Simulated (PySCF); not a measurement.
Atom-mapped SMILES (the numbers label the heavy atoms): `[cH:1]1[cH:2][o:3][c:4](-[c:5]2[cH:6][cH:7][cH:8][s:9]2)[cH:10]1`. Hydrogens are named by the atom that carries them.

Geometry: PBE0-D3(BJ)/def2-SVP; GIAO absolute shieldings from PySCF 2.14, gas phase, non-relativistic, averaged over equivalent atoms.

At PBE0/pcSseg-1 (207 basis functions, 35 s wall time on 1 thread of an Arm Neoverse V1, shared host):
| atoms | σ (ppm) |
| --- | --- |
| C4 | 31.1 |
| C2 | 39.8 |
| C5 | 42.7 |
| C7 | 52.2 |
| C8 | 54.3 |
| C6 | 58.0 |
| C1 | 67.0 |
| C10 | 74.2 |
| O3 | 40.4 |
| S9 | 293.2 |
| H(C6) | 23.80 |
| H(C2) | 23.95 |
| H(C7) | 24.24 |
| H(C8) | 24.31 |
| H(C10) | 24.55 |
| H(C1) | 24.70 |

Problem. What do these become at B3LYP/pcSseg-1?

Solution. 
```csv
atoms,σ at B3LYP/pcSseg-1,change
C4,24.1,-7.0
C2,34.2,-5.6
C5,35.4,-7.3
C7,46.7,-5.5
C8,48.3,-6.0
C6,52.7,-5.3
C1,61.4,-5.6
C10,69.0,-5.2
O3,36.4,-4.0
S9,269.7,-23.5
H(C6),24.03,+0.23
H(C2),24.16,+0.21
H(C7),24.49,+0.25
H(C8),24.56,+0.25
H(C10),24.79,+0.24
H(C1),24.93,+0.23
```

The largest change is at S9 (aromatic ring sulfur). Cost: 207 basis functions, 32 s wall time on 1 thread of an Arm Neoverse V1, shared host. The order of the carbon signals is the same at both levels.
